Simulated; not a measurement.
C5H5Cl, SMILES C(/C#CC)=C/Cl. Atoms are numbered in the order given.

```xyz
11

C     -3.1185     0.4671     0.6464
C     -1.7594    -0.0389     0.6950
C     -0.6174    -0.4541     0.7254
C      0.7062    -0.9553     0.7826
C      1.7243    -0.5795    -0.0090
Cl     1.5868     0.5972    -1.2495
H     -3.3609     1.0410     1.5550
H     -3.2617     1.1310    -0.2202
H     -3.8466    -0.3557     0.5671
H      0.9307    -1.7183     1.5366
H      2.7232    -1.0084     0.0900
```
Charge 0, spin multiplicity 1.

Geometry: PBE0-D3(BJ)/def2-SVP. The structure was generated by enumeration; whether it is a known compound was not checked.

Two levels are set side by side: PBE-D3(BJ)/def2-SVP and PBE0-D3(BJ)/def2-SVP. Each level has its own optimised geometry; the coordinates shown are those of the second. Differences are taken from unrounded values.

```tsv
quantity	PBE0-D3(BJ)	PBE-D3(BJ)	PBE-D3(BJ) minus PBE0-D3(BJ)
mean bond length (Å)	1.263	1.272	0.009
bond C1–C2 (Å)	1.451	1.454	0.003
bond C2–C3 (Å)	1.216	1.229	0.013
bond C3–C4 (Å)	1.416	1.416	-0.001
bond C4–C5 (Å)	1.343	1.358	0.014
bond C5–Cl6 (Å)	1.715	1.728	0.012
bond C1–H7 (Å)	1.102	1.111	0.009
bond C1–H8 (Å)	1.101	1.110	0.009
bond C1–H9 (Å)	1.102	1.111	0.009
bond C4–H10 (Å)	1.096	1.105	0.009
bond C5–H11 (Å)	1.092	1.100	0.008
```

GGA bonds tend to be longer and softer than those of functionals with exact exchange. Differences between two approximate levels are no errors against the true value.
